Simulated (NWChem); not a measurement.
```csv
,SMILES,formula,geometry optimised at
A,C[O][Mg][F],CH3FMgO,B3LYP/6-31G* (spherical d)
B,[O]([Mg][Cl])C,CH3ClMgO,B3LYP/6-31G* (spherical d)
C,[F][Ge]([F])([F])[SH],GeHSF3,PBE0/def2-SVP
D,[F][Ti]([SH])([F])[F],TiHSF3,PBE0/def2-SVP
```

Q: Rank by vertical ionisation energy (ΔSCF), lowest first, as NWChem gives it at B3LYP/def2-SVP. Flexible species stand in one conformer each, which need not be the lowest.

A: B (9.69 eV), A (9.91 eV), D (10.62 eV), C (11.35 eV)
